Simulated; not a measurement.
All-electron atom: Ac+ in [Rn] 7s1.5 6d0.5 (fractional occupations, a model configuration). All-electron calculation, Dirac Kohn-Sham, PBE, spin-unpolarised, spherical densities, finite nucleus; open shells are shared between the two j in proportion to 2j + 1; Fermi nuclear charge, rms radius 5.6697 fm. Program: a radial shooting solver on a logarithmic mesh with Libxc functionals.

Radial electron density D(r) = 4 pi r^2 rho(r):

| r (bohr) | D(r) (e/bohr) |
|---|---|
| 0.0005641 | 8.612 |
| 0.000662 | 10.84 |
| 0.0007768 | 13.59 |
| 0.0009116 | 16.96 |
| 0.001061 | 20.84 |
| 0.001245 | 25.76 |
| 0.001462 | 31.66 |
| 0.001715 | 38.62 |
| 0.002013 | 46.75 |
| 0.002362 | 56.05 |
| 0.002772 | 66.47 |
| 0.003253 | 77.84 |
| 0.003787 | 89.22 |
| 0.004444 | 101.3 |
| 0.005215 | 112.8 |
| 0.00612 | 122.8 |
| 0.007181 | 130.5 |
| 0.008427 | 134.9 |
| 0.00989 | 135.5 |
| 0.01161 | 132.6 |
| 0.01351 | 127.7 |
| 0.01586 | 122.2 |
| 0.01861 | 119.3 |
| 0.02183 | 121.7 |
| 0.02562 | 130.8 |
| 0.03007 | 145.2 |
| 0.03529 | 160.4 |
| 0.04141 | 169.9 |
| 0.04821 | 169.1 |
| 0.05657 | 158.2 |
| 0.06639 | 143.9 |
| 0.0779 | 137.1 |
| 0.09142 | 143.9 |
| 0.1073 | 158.2 |
| 0.1259 | 164.3 |
| 0.1477 | 150.2 |
| 0.172 | 123.7 |
| 0.2018 | 101.8 |
| 0.2369 | 100.8 |
| 0.278 | 112.6 |
| 0.3262 | 114.9 |
| 0.3828 | 96.61 |
| 0.4492 | 68.26 |
| 0.5271 | 46.91 |
| 0.6137 | 38.09 |
| 0.7202 | 34.29 |
| 0.8451 | 28.86 |
| 0.9918 | 21.20 |
| 1.164 | 14.54 |
| 1.366 | 10.49 |
| 1.603 | 8.124 |
| 1.881 | 6.101 |
| 2.19 | 4.201 |
| 2.57 | 2.567 |
| 3.015 | 1.537 |
| 3.539 | 0.9795 |
| 4.153 | 0.6374 |
| 4.873 | 0.3715 |
| 5.719 | 0.1758 |
| 6.711 | 0.06397 |
| 7.813 | 0.01825 |
| 9.168 | 0.003377 |
| 10.76 | 0.0004092 |

D(r) has 4 maxima, at r = 0.00935, 0.0441, 0.123, 0.308 bohr, and minima at 0.0189, 0.0779, 0.220 bohr, inside which lie 2.05, 10.93, 30.19 electrons.

The calculation behind this took 0.2 s of wall time on one thread (processor not recorded).
